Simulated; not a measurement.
## Relaxing a trial structure of CH3AlBrFSi

The starting geometry of this gas-phase singlet was optimised with GFN2-xTB.

```xyz
8

C    -1.1008   -0.9929   -1.8358
Al   -2.0230   -2.2005   -0.4732
Br   -1.8604   -4.4559   -0.5640
F    -3.3442   -1.6268    0.3366
Si    0.2460   -1.3035   -0.5331
H    -0.8779   -1.1015   -2.8943
H    -1.6122   -0.0404   -1.6774
H     1.4648   -1.7490   -1.2659
```

Where would you expect an optimisation with PBE0-D3(BJ)/def2-SVP to take it?

A bond breaks, giving a structure given below by its coordinates. Contacts that open: Al2–Si5 (2.44 → 3.17 Å).

The energy falls by 0.30 eV over 39 steps:

```csv
step,E − E(last) (eV)
1,0.304
5,0.070
9,0.056
14,0.007
18,0.001
22,0.001
26,0.001
31,0.000
35,0.000
39,0.000
```

Final geometry (Å):

```tsv
atom	x (Å)	y (Å)	z (Å)
C	-1.0257	-0.9559	-1.6070
Al	-2.1389	-2.2192	-0.6499
Br	-1.9301	-4.4313	-0.9199
F	-3.3063	-1.6879	0.4052
Si	0.6133	-0.6396	-0.7363
H	-0.8934	-1.4838	-2.5709
H	-1.6315	-0.0420	-1.7250
H	1.2048	-2.0111	-1.1034
```

Frequencies at the end are all real (lowest 13 cm⁻¹). Run with an electronic-structure code, 73 s on 2 threads of Intel(R) Xeon(R) 6975P-C (Granite Rapids), on a shared host.
